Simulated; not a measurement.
Reaction (redistribution): `C[NH][GeH]([OH])[Cl]` + `F[SiH](F)Cl` → `C[NH][GeH]([Cl])[Cl]` + `O[SiH](F)F`

Calculated with an electronic-structure code (gas phase, PBE0-D4/def2-TZVP geometries, no zero-point term in ΔE). CCSD(T)/CBS adds triple-zeta CCSD(T) − MP2 to the extrapolated MP2 energy (def2 sets, frozen cores). Functionals use def2-TZVPP. For Ge outer-core shells are correlated without core-valence functions, which leaves a few kJ/mol of doubt a bond. Scalar relativity is left out up to krypton. One conformer a species, not always the lowest.

| level | ΔE (kcal/mol) |
| --- | --- |
| PBE0-D4 | -13.8 |
| ωB97X-V | -13.3 |
| PBE | -13.0 |
| CCSD/CBS(def2) | -13.9 |

Problem. What does CCSD(T)/CBS give? (Best estimate.)

Solution. The program gave: -13.6 kcal/mol. The listed levels differ from it by -0.2, 0.3, 0.6, -0.3 kcal/mol.

Largest T1 diagnostic among the species: 0.011.

From PBE to PBE0 (25 % exact exchange), in def2-TZVPP and without D4, ΔE moves by −0.9 kcal/mol. In def2-TZVPP, CCSD(T) changes the Hartree–Fock value by +2.3 kcal/mol (the triples alone add +0.4 kcal/mol) and MP2 changes it by +2.2 kcal/mol.

CCSD(T)/CBS has its own doubt, a few kJ/mol and more with outer-core shells, so smaller differences from it don't rank the levels.

Wall-clock times of runs on species here (5 to 11 atoms): PBE0-D4/def2-TZVPP single point (4 runs), 2.1 to 8 s each; PBE0-D4/def2-TZVP vibrational analysis (3 runs), 49 s to 6 min each. They ran on 2 to 4 threads of AMD EPYC 7R13 or Arm Neoverse N1 (where recorded). Some hosts were shared, and the program was a development build.
